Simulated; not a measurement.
The numbers below are computed, except where a source is named.
Fr2+, configuration [Hg] 6p5 (the NIST ground configuration). Level of theory: scalar-relativistic Kohn-Sham, r2SCAN, spin-unpolarised, spherical densities, finite nucleus; meta-GGA in the generalised Kohn-Sham scheme; Fermi nuclear charge, rms radius 5.6951 fm (a radial shooting solver on a logarithmic mesh with Libxc functionals).

Normalised radial functions P(r) = r R(r), r in bohr:

r	4d
0.002194	0.0003
0.002973	0.0008
0.003998	0.0017
0.005375	0.0037
0.007226	0.0081
0.009715	0.0173
0.01317	0.0373
0.0177	0.0764
0.0238	0.1506
0.032	0.2809
0.04302	0.4855
0.0583	0.7618
0.07839	1.0099
0.1054	1.0468
0.1417	0.6396
0.192	-0.2901
0.2582	-1.3099
0.3471	-1.7994
0.4667	-1.4915
0.6275	-0.7932
0.8504	-0.2535
1.143	-0.0471
1.537	-0.0043
2.067	-0.0002
2.779	0.0000
3.766	0.0000
5.063	0.0000
6.807	0.0000

4d: eigenvalue -578.58 eV, 1 radial node at r = 0.177 bohr, <r> = 0.391 bohr, 90 % of the charge inside 0.580 bohr.

Run time: the calculation behind this took 0.14 s on one thread (processor not recorded).
